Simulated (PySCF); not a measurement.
Positional isomers: silole methyl. Gas-phase values, no solvent. Strings in code marks are SMILES.

The T1 excitation (TDA) from two functionals at the same geometries (PBE0-D3(BJ)/def2-TZVP), both in PySCF: PBE-D3(BJ)/def2-TZVP and ωB97X-D3(BJ)/def2-TZVP. Excitations are Tamm–Dancoff values on a coarser integration grid. The basis has no diffuse functions, so Rydberg states are missing or too high.

```
species             PBE-D3(BJ)/def2-TZVP (eV)  ωB97X-D3(BJ)/def2-TZVP (eV)
------------------  -------------------------  ---------------------------
`CC1=CC=C[SiH2]1`                        2.66                         2.81
`CC1=C[SiH2]C=C1`                        2.80                         2.95
`C1=C[SiH](C=C1)C`                       2.72                         2.86
```

Over these rows, drawn at random from the members with no instability flagged (it was tested for open shells, ions and some series alone), PBE minus ωB97X-D3(BJ): mean -0.15 eV, from -0.15 eV to -0.14 eV.
